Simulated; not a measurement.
The numbers below are computed, except where a source is named.
All-electron atom: No III in [Rn] 5f12.5 7s1 7p0.5 (fractional occupations, a model configuration).

Code: a radial shooting solver on a logarithmic mesh with Libxc functionals. Model: Dirac Kohn-Sham, PBE, spin-unpolarised, spherical densities, finite nucleus; open shells are shared between the two j in proportion to 2j + 1; Fermi nuclear charge, rms radius 5.9 fm (estimated from 0.836 A^(1/3) + 0.57 fm).

Energy parts (eV):
part                       energy
total                 -1000247.70
kinetic                1306420.03
electron-nucleus      -2655912.81
Hartree                 365088.31
exchange-correlation    -15843.24

Orbitals (lengths in bohr, moments of r in powers of bohr):
\begin{tabular}{lrrr}
orbital & occ. & eigenvalue (eV) & <r> \\ \hline
1s1/2 & 2 & -149494.5 & 0.01162 \\
2s1/2 & 2 & -29102.63 & 0.04784 \\
2p1/2 & 2 & -28216.57 & 0.03804 \\
2p3/2 & 4 & -21730.65 & 0.04974 \\
3s1/2 & 2 & -7596.012 & 0.1253 \\
3p1/2 & 2 & -7178.511 & 0.1169 \\
3p3/2 & 4 & -5644.323 & 0.1377 \\
3d3/2 & 4 & -4988.239 & 0.1180 \\
3d5/2 & 6 & -4698.216 & 0.1240 \\
4s1/2 & 2 & -2062.871 & 0.2700 \\
4p1/2 & 2 & -1866.282 & 0.2666 \\
4p3/2 & 4 & -1446.102 & 0.3060 \\
4d3/2 & 4 & -1136.544 & 0.2991 \\
4d5/2 & 6 & -1062.843 & 0.3103 \\
4f5/2 & 6 & -654.9584 & 0.2921 \\
4f7/2 & 8 & -634.2411 & 0.2974 \\
5s1/2 & 2 & -496.8469 & 0.5462 \\
5p1/2 & 2 & -414.3391 & 0.5609 \\
5p3/2 & 4 & -303.5730 & 0.6431 \\
5d3/2 & 4 & -182.8499 & 0.6989 \\
5d5/2 & 6 & -166.5335 & 0.7265 \\
5f5/2 & 5.35714 & -32.8580 & 0.9820 \\
5f7/2 & 7.14286 & -30.3418 & 1.012 \\
6s1/2 & 2 & -88.1739 & 1.191 \\
6p1/2 & 2 & -62.7968 & 1.312 \\
6p3/2 & 4 & -44.7576 & 1.569 \\
7s1/2 & 1 & -19.3877 & 2.957 \\
7p1/2 & 0.166667 & -14.2525 & 3.486 \\
7p3/2 & 0.333333 & -11.9960 & 4.029 \\
\end{tabular}

The highest occupied level is 7p3/2 at -11.996 eV. The density falls to 0.001 e/bohr^3 at r = 4.41 bohr. Summed over all electrons, <r^2> = 63.84 bohr^2, which gives a Langevin (diamagnetic) susceptibility term of -50.6 x 10^-6 cm^3/mol.

The calculation behind this took 0.22 s of wall time on one thread (processor not recorded).
